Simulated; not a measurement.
Ne V, 6 electrons, occupied as [He] 2s1 2p2 3p1 (not the ground configuration).

All-electron calculation, non-relativistic Kohn-Sham, SCAN, spin-polarised, spherical densities, point nucleus; open shells are filled with parallel spins first; meta-GGA in the generalised Kohn-Sham scheme. Program: a radial shooting solver on a logarithmic mesh with Libxc functionals.

Energy parts (hartree):
part                      energy
total                 -117.32501
kinetic                117.21794
electron-nucleus      -257.29147
Hartree                 32.05311
exchange-correlation    -9.30459

Orbitals (lengths in bohr, moments of r in powers of bohr; r(max) is where P^2 peaks; r(90%) holds 90 % of the orbital's charge):
orbital  occ.  eigenvalue (hartree)     <r>  r(max)   <1/r>  r(90%)
1s up       1             -36.10095  0.1578  0.1028   9.617   0.282
1s down     1             -35.87988  0.1571  0.1027   9.644   0.280
2s up       1              -5.55559  0.7340  0.6154   1.999    1.13
2p up       2              -4.75236  0.6718  0.5227   1.901    1.09
3p up       1              -1.55083   2.036   1.870  0.6671    2.99

The highest occupied level is 3p up at -42.200 eV. The density falls to 0.001 e/bohr^3 at r = 3.23 bohr. The spin density at the nucleus is 23.86 e/bohr^3 (1s -1.31, 2s 25.16), a Fermi contact field of 1.25e+03 T.

Cost: the calculation behind this took 0.08 s of wall time on one thread (processor not recorded).
